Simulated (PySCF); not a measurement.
Highest occupied level (eV) of eight silicon and germanium compounds: PBE beside CAM-B3LYP, computed with PySCF for isolated molecules in the bases named; differences from unrounded values. The eight are the first of their class met in an unordered collection, after screening for sound electronic states; none was chosen by its value. Each molecule has one DFT geometry for both levels.

```json
[
 {"molecule": "C2H5FO2Si, SMILES [Si@@H](C)(F)C(O)=O", "basis": "def2-TZVP", "CAM-B3LYP": "-9.50", "PBE": "-6.48", "difference": "3.02"},
 {"molecule": "Ge(H)3(OSiH3) (GeH6OSi), SMILES [SiH3][O][GeH3]", "basis": "def2-TZVPD", "CAM-B3LYP": "-9.85", "PBE": "-7.01", "difference": "2.85"},
 {"molecule": "CH4ClFOSi, SMILES [SiH](Cl)(OC)F", "basis": "def2-TZVP", "CAM-B3LYP": "-10.45", "PBE": "-7.37", "difference": "3.08"},
 {"molecule": "FH₇OSi₃, SMILES O[Si@@H](F)[SiH2][SiH3]", "basis": "def2-TZVP", "CAM-B3LYP": "-9.22", "PBE": "-6.83", "difference": "2.39"},
 {"molecule": "CH8O2Si2, SMILES C[Si]([SiH3])(O)O", "basis": "def2-TZVP", "CAM-B3LYP": "-8.89", "PBE": "-6.31", "difference": "2.57"},
 {"molecule": "CH8FNOSi2, SMILES O[SiH2]N[SiH2]CF", "basis": "def2-TZVP", "CAM-B3LYP": "-9.10", "PBE": "-6.33", "difference": "2.77"},
 {"molecule": "Si(Me)(OH)2(SH) (CH₆O₂SSi), SMILES O[Si](C)(S)O", "basis": "def2-TZVP", "CAM-B3LYP": "-8.83", "PBE": "-6.20", "difference": "2.63"},
 {"molecule": "FGeH5OSi, SMILES F[SiH2][O][GeH3]", "basis": "def2-TZVP", "CAM-B3LYP": "-10.20", "PBE": "-7.32", "difference": "2.88"}
]
```

PBE lies below CAM-B3LYP in 0 and above it in 8 of the eight; the mean signed difference is 2.77 and the largest 3.08 eV.
